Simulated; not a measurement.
Problem. Neutral uranium, configuration [Rn] 5f3 7s2 7f1 (not the ground configuration). Method: scalar-relativistic Kohn-Sham, PBE, spin-unpolarised, spherical densities, finite nucleus; Fermi nuclear charge, rms radius 5.8571 fm; computed with a radial shooting solver on a logarithmic mesh with Libxc functionals. Some entries of the table are withheld. Estimate them.

orbital,occ.,eigenvalue (Ry),<1/r> (bohr^-1),<r^2> (bohr^2)
1s,2,-8520.386,(1),0.0002620
2s,2,-1593.692,28.89,0.003913
2p,6,-1325.161,24.15,0.003496
3s,2,-402.7511,10.65,0.02506
3p,6,-328.1531,9.319,(2)
3d,10,-263.1756,8.647,0.02236
4s,2,(3),4.649,0.1157
4p,6,-78.57833,4.093,0.1350
4d,10,-53.95238,3.697,0.1474
4f,14,-27.85020,3.353,0.1472
5s,2,-23.21451,(4),0.4977
5p,6,-15.67948,1.808,(5)
5d,10,-7.72495,1.497,0.8860
6s,2,-3.96193,0.8955,2.412
6p,6,-2.15053,0.7142,3.666
5f,3,-0.68983,0.9211,(6)
7s,2,-0.63344,0.3383,15.35
7f,1,-0.02693,0.04965,876.5

Solution. 
(1) 1s <1/r> (bohr^-1): 122.5
(2) 3p <r^2> (bohr^2): 0.02685
(3) 4s eigenvalue (Ry): -102.9637
(4) 5s <1/r> (bohr^-1): 2.095
(5) 5p <r^2> (bohr^2): 0.6333
(6) 5f <r^2> (bohr^2): 2.636

Cost: the run behind this took 0.26 s of wall time on one thread (processor not recorded).
